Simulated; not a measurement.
Ti IX, 14 electrons, occupied as [Ne] 3s2 3p1 3d1 (not the ground configuration).

Calculated with a radial shooting solver on a logarithmic mesh with Libxc functionals: Dirac Kohn-Sham, LDA (Slater exchange, Perdew-Wang correlation), spin-unpolarised, spherical densities, finite nucleus; open shells are shared between the two j in proportion to 2j + 1; Fermi nuclear charge, rms radius 3.5921 fm.

Energy parts (Ry):
part                       energy
total                 -1654.85139
kinetic                1670.93815
electron-nucleus      -3765.57327
Hartree                 509.89998
exchange-correlation    -70.11626

Orbitals (lengths in bohr, moments of r in powers of bohr; r(max) is where P^2 peaks; r(90%) holds 90 % of the orbital's charge):
orbital      occ.  eigenvalue (Ry)      <r^4>   r(max)  r(90%)
1s1/2           2        -370.0562  0.0001098  0.04564   0.124
2s1/2           2        -51.73190    0.02681   0.2686   0.503
2p1/2           2        -45.40646    0.02077   0.2168   0.470
2p3/2           4        -44.97536    0.02142   0.2189   0.474
3s1/2           2        -14.98486      1.272   0.8187    1.32
3p1/2    0.333333        -13.16899      1.430   0.8197    1.36
3p3/2    0.666667        -13.09782      1.458   0.8245    1.37
3d3/2         0.4        -10.32453      1.576   0.7464    1.40
3d5/2         0.6        -10.31500      1.583   0.7475    1.40

The highest occupied level is 3d5/2 at -140.34 eV. Summed over all electrons, <r^2> = 4.632 bohr^2, which gives a Langevin (diamagnetic) susceptibility term of -3.67 x 10^-6 cm^3/mol. The electron density at the nucleus is 8477 e/bohr^3.

The calculation behind this needed 0.09 s on one thread (processor not recorded).
